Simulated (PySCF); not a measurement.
**Correlation energy of Rn (radon, neutral)**

[Xe] 4f14 5d10 6s1 6p6 7p1, high-spin 3P determinant (an excited configuration). Calculation: PySCF 2.14, in aug-cc-pwCVTZ-DK3 with one added diffuse shell each of s, d, f type (12s10p9d6f1g, 138 functions); scalar relativity by spin-free X2C-1e. Frozen: [Kr] 4d10 4f14; 26 electrons correlated.

MP2 pair energies summed by pair of shells (mhartree):

```
 pair   energy  share (%)
5d-5d  -289.87       32.3
5d-6p  -195.07       21.8
6p-6p  -156.32       17.4
5p-5d  -106.49       11.9
5p-5p   -30.08        3.4
5d-6s   -26.40        2.9
5s-5d   -20.85        2.3
5p-6p   -18.45        2.1
6s-6p   -18.04        2.0
5s-5p   -13.97        1.6
6p-7p    -6.99        0.8
5p-6s    -5.50        0.6
5s-5s    -2.67        0.3
5d-7p    -2.37        0.3
5s-6p    -2.13        0.2
5s-6s    -0.68        0.1
5p-7p    -0.21        0.0
6s-7p    -0.11        0.0
5s-7p    -0.03        0.0
```

Total MP2 correlation energy: -896.23 mhartree.

Same-spin part -301.47 and opposite-spin part -594.76 mhartree; SCS-MP2 scales them by 1/3 and 6/5 to -814.20 mhartree.
